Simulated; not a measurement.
A structure relaxed at PBE0-D4/def2-SVP, charge 0, singlet:

```xyz
7

Ge   -1.4405    1.6223   -1.7602
Ge   -0.3327   -0.4674   -1.4151
Ge    0.9562   -0.1913    2.2288
C     0.6355   -1.8194   -0.5537
C     0.8164   -1.2633    0.5818
C    -0.0218    0.8668    0.9890
C    -0.6131    1.2523   -0.0707
```

Give its formula and point group.

Ge3C4. Point group Cs (tolerance 0.1 Å).

Summarise the bond lengths by kind (pairs closer than 1.2 times the sum of covalent radii, bridged metal pairs left out).

5 × C–Ge 1.87 to 2.20 Å; 2 × C–C 1.27 to 1.28 Å; 1 × Ge–Ge 2.39 Å.

The restricted singlet is unstable towards broken spin symmetry in Hartree–Fock (as tested in another run); at PBE0-D4/def2-SVP this wasn't settled. Another isomer (singlet) lies 0.58 eV lower at PBE0-D4/def2-TZVP; other spin states weren't run for this one.

Run time: the PBE0-D4/def2-SVP relaxation behind this (7 atoms in its input) needed 67 s (wall time) on 4 threads of Arm Neoverse V2. The host was shared, and the program was a development build.
